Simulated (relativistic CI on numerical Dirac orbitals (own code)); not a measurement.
**Energy levels of Rn+**

Calculated at this level of theory: Dirac-Coulomb-Breit CI, KLI orbitals optimised for each configuration, a model potential for QED, valence Slater integrals scaled by 0.85, P86 correlation energy added to each configuration (own radial code, finite nucleus).

Configuration list (outside the closed core [Xe] 4f14 5d10): 6s2 6p5, 6s2 6p4 6d, 6s 6p6, 6s2 6p4 7s, 6s2 6p4 7p, 6s2 6p4 8s, 6s2 6p4 7d, 6s2 6p4 5f, 6s2 6p4 8p, 6s2 6p4 6f, 6s2 6p4 8d, 6s2 6p4 5g, 6s 6p5 6d, 6s2 6p4 7f, 6s2 6p4 8f, 6s2 6p3 6d2, 6s2 6p2 6d3, 6s2 6p2 6d2 7s, 6s2 6p2 6d2 7p, 6s2 6p2 6d2 8s, 6s2 6p2 6d2 7d. Double excitations out of closed p, d and f shells are left out; levels of such configurations are missing from the list, as are those of other unlisted configurations, and high levels can miss mixing partners. These lack a partner that the ground configuration has and come out too high: 6s2 6p4 5f, 6s2 6p4 8p, 6s2 6p4 6f, 6s2 6p4 8d, 6s2 6p4 5g.

The lowest level is 6s2 6p5 2P°_3/2, with 98 % of that term; Hund's rules for 6s2 6p5 give 2P° with J = 3/2, in agreement.

```
No.  Configuration  Term    J   E (eV)   %  Next component (%)  Landé g
  1        6s2 6p5   2P°  3/2   0.0000  98   1 6s2 6p3 6d2 2P°    1.334
  2        6s2 6p5   2P°  1/2   3.9009  98   1 6s2 6p3 6d2 2P°    0.665
  3     6p4(3P) 7s    4P  5/2   9.8810  76               21 2D    1.511
  4     6p4(3P) 7s    2P  3/2  10.1927  55               24 2D    1.260
  5     6p4(1S) 7s    2S  1/2  11.0226  34               25 4P    2.151
  6     6p4(3P) 6d    4D  5/2  11.1514  59               15 2D    1.300
  7     6p4(3P) 6d    4D  3/2  11.1615  43               28 2D    1.178
  8     6p4(3P) 6d    4D  7/2  11.1708  60               20 2F    1.333
  9     6p4(3P) 6d    2P  1/2  11.2829  59               25 4D    0.776
 10     6p4(3P) 6d    4F  9/2  11.4142  75               24 2G    1.279
 11     6p4(3P) 6d    2F  7/2  11.7070  53               27 2G    1.092
 12     6p4(3P) 6d    4P  1/2  11.9947  30               21 2S    2.004
 13     6p4(3P) 7p   4P°  3/2  12.2084  40              23 2P°    1.538
 14     6p4(3P) 7p   4D°  5/2  12.2701  31              31 2D°    1.288
 15     6p4(3P) 6d    2D  3/2  12.2894  40               33 4P    1.230
 16     6p4(3P) 6d    2D  5/2  12.6159  37               33 2F    1.168
 17     6p4(3P) 7p   2P°  1/2  12.6668  55              29 2S°    1.351
 18     6p4(3P) 7p   2D°  5/2  12.6696  51              39 4P°    1.328
 19     6p4(3P) 7p   4D°  7/2  12.6921  76              23 2F°    1.361
 20     6p4(1S) 6d    2D  3/2  12.9917  38               33 4F    0.809
 21     6p4(1S) 6d    2D  5/2  13.0883  48               27 4F    1.171
 22     6p4(3P) 7p   2P°  3/2  13.0986  50              23 2D°    1.355
 23     6p4(1S) 7p   2P°  1/2  13.5708  51              31 4D°    0.693
 24     6p4(3P) 7s    4P  3/2  13.8508  80               13 2P    1.645
 25     6p4(1S) 7p   2P°  3/2  14.0492  52              18 4D°    1.336
 26     6p4(3P) 7s    2P  1/2  14.1523  59               30 4P    1.272
 27     6p4(3P) 8s    4P  5/2  14.6108  41    33 6s2 6p4 7s 2D    1.403
 28     6p4(1D) 7s    2D  5/2  14.6913  37    34 6s2 6p4 8s 4P    1.382
 29     6p4(3P) 8s    2P  3/2  14.7274  30    27 6s2 6p4 7s 2D    1.149
 30     6p4(3P) 6d    4D  1/2  14.7865  24               20 2P    1.182
```

Energies count from the lowest computed level; ° marks odd parity. Percentages are summed over parent terms; the parents shown are those of the largest component, closed shells are left out there.

The mean weight of the leading LS term, summed over parents, in these 30 levels is 53 %, and that of the leading jj configuration (from the same eigenvectors) 80 %, so jj coupling describes them better and the LS labels are nominal.

For a near-neutral ion this model can misplace configurations by up to about 10,000 cm⁻¹ (more where the count of f electrons changes) and terms by 10 to 25 % of their spread. Rates follow the energies as ν³ (E1, M1) or ν⁵ (E2), so they and the lifetimes can be off by large factors. The fine structure of a lone outer electron comes out too small, for d and f at times inverted, and misplaced configurations move strength between like terms.

LS names give the leading component of a level, which can be under half, so a name can repeat, a term be missing and a line seem to break the LS rules.

The run behind this took 6.4 s (wall time) on one thread of Arm Neoverse N1. The host was shared with other jobs.
